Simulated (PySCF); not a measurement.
## XPS shifts beside NMR shieldings

Species: C4H11NSi.
Numbering: `[H]/[N:6]=[CH:5]\[SiH2:4][CH:2]([CH3:1])[CH3:3]`

Binding energies: delta-SCF UKS SCAN, pcX-2 on the ionised atom, pcseg-1 elsewhere, spin-free X2C (PySCF). Shieldings: GIAO PBE0/pcSseg-1, non-relativistic, same geometry.

| atom | C 1s (eV) |
| --- | --- |
| C1 | 290.71 |
| C2 | 290.36 |
| C5 | 291.41 |

Question: What are the absolute isotropic shieldings of these atoms?

Answer: 
```csv
atom,environment,C 1s (eV),isotropic shielding (ppm)
C2,sp3 carbon bound to silicon,290.36,171.9
C1,methyl carbon,290.71,164.5
C5,C=N carbon,291.41,-10.8
```

Question: Among the listed atoms, is the one with the highest binding energy also the least shielded?

Answer: Yes: C5 has both (291.41 eV, -10.8 ppm).

By binding energy: C2 < C1 < C5. By shielding: C5 < C1 < C2.

Of atoms equivalent by bonding only the ionised one is listed; its partners' own values can differ in this conformer. Spin contamination (⟨S²⟩ against 0.75 for a pure doublet) is marked for C 1s of C5 (0.86), which makes this value less certain. The structure is a single PBE0-D3(BJ)/def2-SVP conformer in the gas phase; no vibrational or solvent corrections.

Shape of the structure used: `[H]/[N:6]=[CH:5]\[SiH2:4][CH:2]([CH3:1])[CH3:3]`: C1–C2–Si4–C5 -58°, C2–Si4–C5–N6 113°.

Timing: of two timed runs behind this (inputs of 17 atoms), the shorter needed 51 s of wall time and the longer 1.8 min, on one thread of Intel Xeon at 2.7 GHz. For example: PBE0/pcSseg-1 NMR shielding, 51 s. The hosts were shared with other jobs.
